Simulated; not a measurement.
Reactions of CH$_{3}$ClF$_{2}$SSi (`CS[Si](F)(F)Cl`).

Isolated molecules relaxed with PBE0-D4/def2-TZVP; ΔE leaves out vibrations. CBS: MP2 limit from def2 TZ/QZ plus the TZ coupled-cluster correction, frozen cores. This one scheme is used for every species. def2 core potentials past Kr. For Ga, Ge, I, Se outer-core shells are correlated without core-valence functions, which leaves a few kJ/mol of doubt a bond. Scalar relativity is left out up to krypton. One conformer a species, not always the lowest.

```
                                                                                 reaction  CCSD(T)/CBS(def2) (kJ/mol)
  `CS[Si](F)(F)Cl` + `Cl[SiH2][S][GeH2][Cl]` → `F[Si](F)(Cl)S[SiH2]Cl` + `C[S][GeH2][Cl]`                           ?
                          `CS[Si](F)(F)Cl` + `CBS[SiH3]` → `CBS[SiH2]C` + `F[Si](F)(S)Cl`                         -57
    `CS[Si](F)(F)Cl` + `O[SiH](O)O[SiH](O)Cl` → `O[SiH](Cl)O[Si](F)(F)Cl` + `CS[SiH](O)O`                           8
                          `CS[Si](F)(F)Cl` + `S[S][GeH3]` → `F[Si](F)(Cl)[GeH3]` + `CSSS`                          99
`CS[Si](F)(F)Cl` + `F[SiH]([SiH3])[SiH2]Cl` → `F[Si](F)(Cl)[SiH2]Cl` + `CS[SiH](F)[SiH3]`                          -1
                          `CS[Si](F)(F)Cl` + `[AlH2][I]` → `F[Si](F)(Cl)I` + `C[S][AlH2]`                          33
                  `CS[Si](F)(F)Cl` + `N[SiH2][GaH2]` → `CN[SiH2][GaH2]` + `F[Si](F)(S)Cl`                          30
                `CS[Si](F)(F)Cl` + `C[S][GeH2][Cl]` → `F[Si](F)(Cl)[S][GeH2][Cl]` + `CSC`                          -6
                    `CS[Si](F)(F)Cl` + `[SiH3]C[SeH]` → `F[Si](F)([SiH3])Cl` + `CSC[SeH]`                           ?
                                        `CS[Si](F)(F)Cl` + HCl → `F[Si](F)(Cl)Cl` + CH₃SH                           ?
```

(1) Fill in the missing values. (An estimate is asked.)

Largest T1 diagnostic: 0.014, for `CSSS`.

## Answers

(1) The program gave: `CS[Si](F)(F)Cl` + `Cl[SiH2][S][GeH2][Cl]` → `F[Si](F)(Cl)S[SiH2]Cl` + `C[S][GeH2][Cl]`: +4.6 kJ/mol; `CS[Si](F)(F)Cl` + `[SiH3]C[SeH]` → `F[Si](F)([SiH3])Cl` + `CSC[SeH]`: +102.1 kJ/mol; `CS[Si](F)(F)Cl` + HCl → `F[Si](F)(Cl)Cl` + CH₃SH: -31.1 kJ/mol.

Wall-clock times of runs on species here (2 to 14 atoms): PBE0-D4/def2-TZVP relaxation (29 runs), 0.65 s to 2.2 min each on 2 to 4 threads, plus one NVIDIA H100 GPU for 7 of the runs; PBE0-D4/def2-TZVP vibrational analysis (20 runs), 1.5 s to 4.5 min each on 2 to 4 threads, plus one NVIDIA H100 GPU for 2 of the runs. They ran on various AMD EPYC, Arm Neoverse and Intel Xeon processors (where recorded). Some hosts and some GPUs were shared with other jobs. The program was a development build.
